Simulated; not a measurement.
Q: Neutral plutonium: order these configurations by energy. Method: scalar-relativistic Kohn-Sham, r2SCAN, spin-polarised, spherical densities, finite nucleus; meta-GGA in the generalised Kohn-Sham scheme; Fermi nuclear charge, rms radius of each element as measured or else 0.836 A^(1/3) + 0.57 fm; computed with a radial shooting solver on a logarithmic mesh with Libxc functionals. Open shells are filled with parallel spins first. [Rn] 5f5 6d1 7s2; [Rn] 5f5 7s2 7p1; [Rn] 5f6 6d1 7s1; [Rn] 5f6 7s1 7p1; [Rn] 5f6 7s2.

A: From the lowest, in eV above it: [Rn] 5f6 7s2 0.000; [Rn] 5f6 6d1 7s1 1.307; [Rn] 5f6 7s1 7p1 1.847; [Rn] 5f5 6d1 7s2 2.723; [Rn] 5f5 7s2 7p1 4.461.

Run times: 5 timed runs behind this took 0.23 to 3 s of wall time each (median 0.28 s), on one thread (processor not recorded).
